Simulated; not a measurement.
`C#CB[SiH3]`. Charge 0, multiplicity 1. All single points use the PBE0-D4/def2-TZVP geometry.

```xyz
9

C    -1.802    1.253   -1.245
C    -0.871    1.049   -0.498
B     0.277    0.745    0.411
Si    0.951   -1.153    0.533
H    -2.622    1.442   -1.900
H     0.757    1.636    1.047
H     1.325   -1.643   -0.824
H     2.128   -1.304    1.430
H    -0.144   -2.026    1.046
```

(1) What is the dipole moment at ωB97M-V/def2-TZVPP? (Estimate.)

(2) And with PBE, r2SCAN, B3LYP? (Best estimate.)

(3) Give the Mulliken charges with ωB97M-V, r2SCAN, PBE in def2-TZVPP. (Estimate.)

## Answers

(1) Computed: 1.18 D, with components (-0.86, 0.53, -0.62) D in this frame, pointing from negative to positive charge.

(2) The program gave: PBE 1.24 D, r2SCAN 1.21 D, B3LYP 1.20 D.

(3) Computed: 
```tsv
atom	ωB97M-V	r2SCAN	PBE
C1	-0.01	-0.07	-0.10
C2	-0.20	-0.16	-0.09
B3	-0.11	-0.03	-0.02
Si4	0.05	0.20	0.10
H5	0.24	0.24	0.22
H6	0.10	0.03	0.04
H7	-0.02	-0.07	-0.04
H8	-0.03	-0.08	-0.06
H9	-0.02	-0.07	-0.04
```

B3LYP here is the variant with VWN-RPA as its local correlation; programs differ in this.

Wall-clock times of runs on this molecule (9 atoms): PBE0-D4/def2-TZVPP single point, 2.2 s; B97M-V/def2-TZVPP single point, 8 s; PBE0-D4/def2-TZVP relaxation, 13 s; PBE0-D4/def2-TZVP vibrational analysis, 94 s. They ran on 2 threads of Arm Neoverse V2. The hosts were shared, so the times are rough. The program was a development build.
